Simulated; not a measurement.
`OC1=C([SiH2]Cl)C1` → `O[SiH](Cl)C1=CC1`  (isomerisation)

Program: an electronic-structure code. Geometries: PBE0-D4/def2-TZVP. ΔE: electronic, gas phase. CCSD(T)/CBS adds triple-zeta CCSD(T) − MP2 to the extrapolated MP2 energy (def2 sets, frozen cores). DFT in def2-TZVPP. B3LYP here is the variant with VWN-RPA as its local correlation; programs differ in this. HSE06 is defined as in plane-wave codes. Each species was taken in one conformer, which may not be the lowest.

| level | ΔE (kJ/mol) | difference from CCSD(T)/CBS |
| --- | --- | --- |
| LDA (SPW92) | -132.3 | 33.7 |
| BLYP-D4 | -147.0 | 19.0 |
| B97M-V | -153.0 | 13.0 |
| B3LYP-D4 | -152.6 | 13.4 |
| BHLYP-D4 | -161.1 | 4.9 |
| ωB97M-V | -158.3 | 7.7 |
| revPBE | -134.4 | 31.6 |
| HSE06 | -142.8 | 23.2 |
| RPA@PBE/def2-TZVPP | -154.6 | 11.4 |
| HF/def2-TZVPP | -164.1 | 1.9 |
| CCSD(T)/CBS | -166.0 | 0 |

Largest T1 diagnostic among the species: 0.011.

Leaving LDA and LC-ωPBE aside and taking each functional with its dispersion term where it has one, the values, not all of them listed here, spread over 24.4 kJ/mol, from BHLYP-D4 to PBE-D4. At CCSD(T), def2-SVP lies +32.6 kJ/mol from the extrapolated value and def2-TZVPP +4.6 kJ/mol.

CCSD(T)/CBS has its own doubt, a few kJ/mol and more with outer-core shells, so smaller differences from it don't rank the levels.

Wall times of runs on species here (11 atoms): BLYP-D4/def2-TZVPP single point (2 runs), 1.4 to 2.8 s each; BHLYP-D4/def2-TZVPP single point (2 runs), 2.4 to 5.5 s each; B97M-V/def2-TZVPP single point (2 runs), 4.4 to 13 s each; CCSD(T)/def2-TZVPP single point (2 runs), 60 s to 5.7 min each. They ran on 4 threads of Arm Neoverse V1 or Intel Xeon 6975P-C. The hosts were shared, and the program was a development build.
